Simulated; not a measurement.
Reactions of `[CH3][Zr]([OH])([OH])[OH]`.

Program: an electronic-structure code. Geometries: PBE0-D4/def2-TZVP. ΔE: electronic, gas phase. CCSD(T)/CBS is the MP2 limit (def2-TZVPP, def2-QZVPP) plus CCSD(T) − MP2 in def2-TZVPP, frozen cores. This one scheme is used for every species. DFT in def2-TZVPP. Elements past krypton have def2 core potentials. For Br, Cd, Ga, I, Se, Zr outer-core shells are correlated without core-valence functions, which leaves a few kJ/mol of doubt a bond. Scalar relativity is left out up to krypton. One conformer a species, not always the lowest.

```csv
reaction,CCSD(T)/CBS(def2) (eV)
`[CH3][Zr]([OH])([OH])[OH]` + `FCCI` → `[OH][Zr]([OH])([OH])[I]` + `CCCF`,-2.10
`[CH3][Zr]([OH])([OH])[OH]` + `[OH][Ga]([OH])[Br]` → `[OH][Zr]([OH])([OH])[Br]` + `[CH3][Ga]([OH])[OH]`,-0.95
`[CH3][Zr]([OH])([OH])[OH]` + `C[Se][GaH][Cl]` → `C[Se][Zr]([OH])([OH])[OH]` + `[CH3][GaH][Cl]`,-0.26
`[CH3][Zr]([OH])([OH])[OH]` + NH₃ → `[CH3][Zr]([NH2])([OH])[OH]` + H₂O,0.70
`[CH3][Zr]([OH])([OH])[OH]` + `[F][Cd][SH]` → `[OH][Zr]([OH])([OH])[SH]` + `[CH3][Cd][F]`,?
`[CH3][Zr]([OH])([OH])[OH]` + H–F → `[OH][Zr]([OH])([OH])[F]` + CH₄,-2.29
`[CH3][Zr]([OH])([OH])[OH]` + `CNC` → `C[N](C)[Zr]([CH3])([OH])[OH]` + H₂O,?
`[CH3][Zr]([OH])([OH])[OH]` + `C[SeH]` → `C[Se][Zr]([OH])([OH])[OH]` + CH₄,-1.51
`[CH3][Zr]([OH])([OH])[OH]` + H₂S → `[OH][Zr]([OH])([OH])[SH]` + CH₄,?
`[CH3][Zr]([OH])([OH])[OH]` + HCl → `[OH][Zr]([OH])([OH])[Cl]` + CH₄,-2.23
```

**Question.** Fill in the missing values. (An estimate is asked.)

**Answer.** Computed: `[CH3][Zr]([OH])([OH])[OH]` + `[F][Cd][SH]` → `[OH][Zr]([OH])([OH])[SH]` + `[CH3][Cd][F]`: -0.44 eV; `[CH3][Zr]([OH])([OH])[OH]` + `CNC` → `C[N](C)[Zr]([CH3])([OH])[OH]` + H₂O: +0.60 eV; `[CH3][Zr]([OH])([OH])[OH]` + H₂S → `[OH][Zr]([OH])([OH])[SH]` + CH₄: -1.48 eV.

Largest T1 diagnostic: 0.017, for `[OH][Zr]([OH])([OH])[SH]`.

Wall times of runs on species here (2 to 18 atoms): PBE0-D4/def2-TZVPP single point (25 runs), 0.15 to 14 s each on 2 to 4 threads, plus one NVIDIA H100 GPU for 3 of the runs; PBE0-D4/def2-TZVP vibrational analysis (24 runs), 0.8 s to 3.1 min each on 2 to 4 threads, plus one NVIDIA H100 GPU for 3 of the runs. They ran on various AMD EPYC, Arm Neoverse and Intel Xeon processors (where recorded). Some hosts and some GPUs were shared with other jobs. The program was a development build.
